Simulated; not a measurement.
Consider the cleavage of the B–Al bond: `C[B](F)[AlH2]` + `BNC` → `BN(C)B(C)F` + `[AlH3]`.

Gas-phase electronic energies from the program, PBE0-D4/def2-TZVP geometries. CBS: MP2 limit from def2 TZ/QZ plus the TZ coupled-cluster correction, frozen cores. This one scheme is used for every species. Functionals use def2-TZVPP. Each species was taken in one conformer, which may not be the lowest.

`C[B](F)[AlH2]`:

```xyz
9

C    -0.941   -1.095   -0.265
B     0.269   -0.401    0.439
F     0.890   -1.094    1.402
Al    1.011    1.594    0.027
H    -1.862   -0.583    0.045
H    -0.899   -0.984   -1.353
H    -1.041   -2.155   -0.013
H     2.157    1.845   -1.052
H     0.417    2.874    0.768
```

`BNC`:

Cartesian coordinates in Å:
```
B 0.022 0.381 -1.355
N -0.502 0.115 -0.103
C 0.221 -0.339 1.061
H 1.197 0.231 -1.536
H -0.715 0.753 -2.222
H -1.490 0.240 0.052
H 1.275 -0.445 0.805
H 0.139 0.372 1.889
H -0.147 -1.309 1.410
```

`BN(C)B(C)F`:

Z-matrix (Å, degrees):
```
C
N 1 1.465
H 1 1.089 2 109.4
H 1 1.091 2 111.0 3 -120.2
H 1 1.092 2 111.0 3 120.2
B 2 1.439 1 116.8 3 -180.0
B 2 1.408 1 119.9 3 0.1
C 6 1.560 2 127.9 1 -180.0
F 6 1.342 2 115.2 1 -0.1
H 7 1.192 2 120.2 1 -180.0
H 7 1.198 2 119.0 1 0.0
H 8 1.087 6 115.1 2 -1.2
H 8 1.095 6 109.2 2 -123.8
H 8 1.095 6 109.1 2 121.1
```

`[AlH3]`:

Z-matrix (Å, degrees):
```
Al
H 1 1.586
H 1 1.586 2 120.0
H 1 1.586 2 120.0 3 -179.9
```

```tsv
level	ΔE (eV)
LDA (SPW92)	-1.31
PBE-D4	-1.18
revPBE	-1.05
CCSD(T)/def2-TZVPP	-1.40
```

(1) What does CCSD(T)/CBS give? (Estimate.)

Largest T1 diagnostic among the species: 0.013.

Results:

(1) Computed: -1.38 eV. The listed levels differ from it by 0.07, 0.20, 0.33, -0.02 eV.

Leaving LDA and LC-ωPBE aside and taking each functional with its dispersion term where it has one, the values, not all of them listed here, spread over 0.33 eV, from B97M-V to PBE-D4. LDA lies −0.18 eV from PBE without D4. From PBE to PBE0 (25 % exact exchange), in def2-TZVPP and without D4, ΔE moves by −0.10 eV. The D4 term adds −0.08 eV with B3LYP and −0.05 eV with PBE0; it sums over pairs of atoms, weighted by their polarisabilities, and B3LYP, whose exchange is more repulsive, gets the larger term.

B3LYP here is the variant with VWN-RPA as its local correlation; programs differ in this.

CCSD(T)/CBS has its own doubt, a few kJ/mol and more with outer-core shells, so smaller differences from it don't rank the levels.

Wall-clock times of runs on species here (4 to 14 atoms): PBE-D4/def2-TZVPP single point (4 runs), 0.4 to 3.8 s each; PBE0-D4/def2-TZVPP single point (4 runs), 0.35 to 3.7 s each; LC-wPBE/def2-TZVPP single point (3 runs), 0.85 to 3.6 s each; CCSD(T)/def2-TZVPP single point (4 runs), 0.85 s to 19 min each; PBE0-D4/def2-TZVP relaxation (4 runs), 1.1 s to 2.2 min each; PBE0-D4/def2-TZVP vibrational analysis (4 runs), 6 s to 4.3 min each. They ran on 2 to 4 threads of Arm Neoverse V1 or Arm Neoverse V2 (where recorded). Some hosts were shared, so the times are rough. The program was a development build.
